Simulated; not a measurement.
Values are calculated unless marked as measured or tabulated.
Species: Am VI. Configuration: [Rn] 5f3 7p1 (not the ground configuration).

Code: a radial shooting solver on a logarithmic mesh with Libxc functionals. Model: non-relativistic Kohn-Sham, PBE, spin-polarised, spherical densities, point nucleus; open shells are filled with parallel spins first (spin-orbit coupling, left out, can overturn this in heavy ions); relativity is left out, which matters for an element this heavy.

Energy parts (hartree):
| part | energy |
|---|---|
| total | -27693.1303 |
| kinetic | 27687.8943 |
| electron-nucleus | -65455.5314 |
| Hartree | 10530.3027 |
| exchange-correlation | -455.7959 |

Orbitals (lengths in bohr, moments of r in powers of bohr; <r^-3> diverges for s and p1/2; r(max) is where P^2 peaks):
| orbital | occ. | eigenvalue (hartree) | r(max) | <r> | <r^2> | <r^-3> |
|---|---|---|---|---|---|---|
| 1s up | 1 | -3948.990 | 0.01057 | 0.01591 | 0.0003383 | - |
| 1s down | 1 | -3948.989 | 0.01057 | 0.01591 | 0.0003383 | - |
| 2s up | 1 | -691.6467 | 0.05713 | 0.06653 | 0.005182 | - |
| 2s down | 1 | -691.6450 | 0.05713 | 0.06652 | 0.005182 | - |
| 2p up | 3 | -669.9888 | 0.04419 | 0.05607 | 0.003801 | 31100 |
| 2p down | 3 | -669.9876 | 0.04419 | 0.05607 | 0.003801 | 31100 |
| 3s up | 1 | -178.1994 | 0.1541 | 0.1652 | 0.03107 | - |
| 3s down | 1 | -178.1774 | 0.1541 | 0.1652 | 0.03107 | - |
| 3p up | 3 | -167.5363 | 0.1443 | 0.1565 | 0.02830 | 7090 |
| 3p down | 3 | -167.5161 | 0.1443 | 0.1565 | 0.02830 | 7091 |
| 3d up | 5 | -147.6147 | 0.1123 | 0.1355 | 0.02134 | 1295 |
| 3d down | 5 | -147.5999 | 0.1123 | 0.1354 | 0.02134 | 1295 |
| 4s up | 1 | -47.71748 | 0.3346 | 0.3505 | 0.1380 | - |
| 4s down | 1 | -47.70911 | 0.3346 | 0.3504 | 0.1380 | - |
| 4p up | 3 | -42.73992 | 0.3310 | 0.3493 | 0.1381 | 1860 |
| 4p down | 3 | -42.73091 | 0.3310 | 0.3493 | 0.1380 | 1860 |
| 4d up | 5 | -33.44626 | 0.3179 | 0.3442 | 0.1359 | 313.2 |
| 4d down | 5 | -33.43533 | 0.3179 | 0.3442 | 0.1359 | 313.2 |
| 4f up | 7 | -20.53393 | 0.2679 | 0.3284 | 0.1254 | 82.13 |
| 4f down | 7 | -20.51666 | 0.2680 | 0.3283 | 0.1253 | 82.13 |
| 5s up | 1 | -12.52449 | 0.6813 | 0.7136 | 0.5677 | - |
| 5s down | 1 | -12.44893 | 0.6805 | 0.7125 | 0.5661 | - |
| 5p up | 3 | -10.54547 | 0.6998 | 0.7403 | 0.6134 | 462.6 |
| 5p down | 3 | -10.46653 | 0.6989 | 0.7392 | 0.6117 | 465.0 |
| 5d up | 5 | -7.05110 | 0.7446 | 0.8099 | 0.7413 | 66.58 |
| 5d down | 5 | -6.96623 | 0.7433 | 0.8088 | 0.7399 | 66.95 |
| 5f up | 3 | -2.94220 | 0.8715 | 1.035 | 1.246 | 10.95 |
| 5f down | 0 | -2.85710 | 0.8700 | 1.040 | 1.261 | 10.91 |
| 6s up | 1 | -3.58026 | 1.399 | 1.484 | 2.443 | - |
| 6s down | 1 | -3.52609 | 1.406 | 1.493 | 2.470 | - |
| 6p up | 3 | -2.94318 | 1.499 | 1.608 | 2.874 | 96.65 |
| 6p down | 3 | -2.89712 | 1.507 | 1.617 | 2.905 | 94.21 |
| 7p up | 1 | -1.28363 | 3.135 | 3.228 | 11.50 | 25.14 |
| 7p down | 0 | -1.23385 | 3.111 | 3.187 | 11.23 | 26.15 |

The highest occupied level is 7p up at -34.929 eV. The configuration is held as typed, so some empty levels lie below it. The density falls to 0.001 e/bohr^3 at r = 4.22 bohr. The spin density at the nucleus is -0.453 e/bohr^3 (1s -0.035, 2s -0.218, 3s -0.568, 4s 0.104, 5s -2.416, 6s 2.680). Virial ratio -V/T = 2.00019. The electron density at the nucleus is 6.196e+05 e/bohr^3. Summed over all electrons, <r^2> = 54.40 bohr^2, which gives a Langevin (diamagnetic) susceptibility term of -43.1 x 10^-6 cm^3/mol. Spin moment in Bohr magnetons: 4.

Time and hardware: the calculation behind this needed 0.24 s on one thread (processor not recorded).
